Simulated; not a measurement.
Someone proposes this structure and relaxes it. C2H5AlO (intended: SMILES [CH3][AlH][CH]=O), flat 2D drawing with 0.05 A of noise.

```xyz
9

C     -1.4544    -0.2186    -0.0233
Al     0.0519     0.4395     0.0654
C      1.5838    -0.3242     0.0355
O      3.1095     0.5559    -0.0106
H     -1.8922     0.7521     0.0098
H     -0.8411    -1.2548    -0.0559
H     -2.4283    -0.6507     0.0383
H      0.2242     2.0676    -0.0579
H      1.6465    -1.3668    -0.0013
```
Charge 0, spin multiplicity 1.

Calculation: B3LYP (VWN5)/def2-TZVP, restricted.

After 85 energy evaluations the energy has fallen by 213.1 kcal/mol and it rearranges. Against the intended bonding: Newly counted as bonds: Al2–O4 (3.06 → 1.97 Å). The end point (C1): minimum.

Final geometry:
Bond lengths (Å): C1–Al2 1.953, C1–H5 1.095, C1–H6 1.093, C1–H7 1.094, Al2–C3 1.953, Al2–O4 1.970, Al2–H8 1.576, C3–O4 1.257, C3–H9 1.104; angles (°): Al2–C1–H5 110.9, Al2–C1–H6 112.7, Al2–C1–H7 111.1, H5–C1–H6 107.4, H5–C1–H7 106.7, H6–C1–H7 107.7, C1–Al2–C3 119.3, C1–Al2–O4 114.7, C1–Al2–H8 125.2, C3–Al2–O4 37.4, C3–Al2–H8 115.3, O4–Al2–H8 111.2, Al2–C3–O4 72.0, Al2–C3–H9 171.5, O4–C3–H9 116.5, Al2–O4–C3 70.6.

The intended structure (SMILES [CH3][AlH][CH]=O) lies 6.10 kcal/mol higher at this level when relaxed from a Cs start; it stays Cs and has two small imaginary frequencies (31i and 19i cm⁻¹), so it is not established as a minimum. On the way the run lingered on a plateau 6.07 kcal/mol above its end. Bonds are judged by distance (1.2 times the sum of covalent radii, 1.32 for bridging hydrogen, 1.5 where pieces are held stiffly; atoms across a flat four-ring of two O, N, S or halogen bridges, and doubly bridged s-block atoms, are not joined).
